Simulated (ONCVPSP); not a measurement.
Pseudopotential generation for Dy: ONCV, PBE, scalar-relativistic.

ONCVPSP 4.0.1 was run on this input:

```
# ATOM AND REFERENCE CONFIGURATION
# atsym  z   nc   nv     iexc    psfile
  Dy 66.00   11    3        4      upf
#
#   n    l    f
    1    0    2.00
    2    0    2.00
    2    1    6.00
    3    0    2.00
    3    1    6.00
    3    2   10.00
    4    0    2.00
    4    1    6.00
    4    2   10.00
    5    0    2.00
    5    1    6.00
    4    3    9.00
    5    2    1.00
    6    0    2.00
#
# PSEUDOPOTENTIAL AND OPTIMIZATION
# lmax
    3
#
#   l,   rc,      ep,       ncon, nbas, qcut
    0    2.65    0.00    5    9    2.70
    1    2.45    0.03    5   10    3.70
    2    2.75    0.00    4    9    5.20
    3    0.95    0.00    4    9   15.10
#
# LOCAL POTENTIAL
# lloc, lpopt,  rc(5),   dvloc0
    4    5    0.70    6.00
#
# VANDERBILT-KLEINMAN-BYLANDER PROJECTORs
# l, nproj, debl
    0    1    3.60
    1    1    1.30
    2    1    0.50
    3    1    0.30
#
# MODEL CORE CHARGE
# icmod, fcfact, rcfact
    3    4.00    1.50
#
# LOG DERIVATIVE ANALYSIS
# epsh1, epsh2, depsh
   -2.00    5.00    0.02
#
# OUTPUT GRID
# rlmax, drl
    6.00    0.01
#
# TEST CONFIGURATIONS
# ncnf
    4
# nvcnf
#   n    l    f
    3
    4    3   10.00
    5    2    0.00
    6    0    2.00
#
    3
    4    3   10.00
    5    2    0.00
    6    0    1.00
#
    3
    4    3   10.00
    5    2    0.00
    6    0    0.00
#
    3
    4    3    8.00
    5    2    0.00
    6    0    0.00
#
```

Command:

```bash
oncvpsp.x < Dy.dat > Dy.out
```

Resulting log (shortened: citation, most of the input echo, consistency checks and plot data are left out):

```
ONCVPSP  (Optimized Norm-Conservinng Vanderbilt PSeudopotential)
scalar-relativistic version 4.0.1

#   n    l    f        energy (Ha)
    1    0    2.00    -1.9723131E+03
    2    0    2.00    -3.2865125E+02
    2    1    6.00    -2.9160955E+02
    3    0    2.00    -7.3383158E+01
    3    1    6.00    -6.2014310E+01
    3    2   10.00    -4.7403525E+01
    4    0    2.00    -1.4731400E+01
    4    1    6.00    -1.0984485E+01
    4    2   10.00    -5.8828718E+00
    5    0    2.00    -1.9414332E+00
    5    1    6.00    -1.0477815E+00
    4    3    9.00    -3.3765918E-01
    5    2    1.00    -8.4965261E-02
    6    0    2.00    -1.5673084E-01

Reference configufation results
  iterations    34
  all-electron total energy (Ha)   -1.21570942D+04

Begin loop to  construct optimized pseudo wave functions
and semi-local pseudopoentials for all angular momenta

Calculating optimized projector #   1

 for l=   0

    Fraction of norm inside rc  0.169171
    Optimizing pswf for qcut=   2.70 a_B^-1,  ecut=   3.65 Ha

optimize: ERROR ps0norm > uunorm, code will stop
```

The run stopped because the continuity conditions at rc already need more norm inside rc than the all-electron wave has, so norm conservation cannot be met.

The run took about 0.35 s on one core of a shared server CPU.
